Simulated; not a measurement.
Results of a calculation; reference values are marked as such.
Species: Pa4+. Configuration: [Rn] 5f1 (the NIST ground configuration). Code: a radial shooting solver on a logarithmic mesh with Libxc functionals. Model: scalar-relativistic Kohn-Sham, AM05, spin-unpolarised, spherical densities, finite nucleus; Fermi nuclear charge, rms radius 5.6995 fm.

Normalised radial functions P(r) = r R(r), r in bohr:

```
   r/bohr * 5s, o 5p, + 5d (the largest magnitude, 1.43, reaches the edge; | marks zero, & curves that meet)
 0.001145                             &  *
 0.001539                             &  *
 0.002053                             &   *
  0.00276                             &    *
  0.00371                             +o   *
 0.004949                             +o   *
 0.006653                             + o  *
 0.008874                             +  o*
  0.01193                             +  *o
  0.01591                             *+   o
  0.02139                         *   |+     o
  0.02853                      *      | +     o
  0.03836                     *       |   +  o
  0.05117                        *    |  o  +
  0.06879                          o  | *     +
  0.09176                    o        |        &
   0.1234                   o         |     +    *
   0.1659                           o+*
   0.2212                *  +         |         o
   0.2974               *+            |              o
   0.3967                         +   |  &
   0.5333            o                |          +            *
   0.7113   o                         |                     +    *
   0.9564         o                   |               *     +
    1.276                    o        |    *       +
    1.715                           o |*   +
    2.287                             &+
    3.075                             &
    4.102                             &
    5.514                             &
```

5s: eigenvalue -332.34 eV, 4 radial nodes at r = 0.0157, 0.0646, 0.167, 0.380 bohr, <r> = 0.682 bohr, 90 % of the charge inside 0.962 bohr. 5p: eigenvalue -234.84 eV, 3 radial nodes at r = 0.0606, 0.173, 0.412 bohr, <r> = 0.767 bohr, 90 % of the charge inside 1.09 bohr. 5d: eigenvalue -130.78 eV, 2 radial nodes at r = 0.158, 0.435 bohr, <r> = 0.903 bohr, 90 % of the charge inside 1.31 bohr.

The run behind this needed 0.12 s on one thread (processor not recorded).
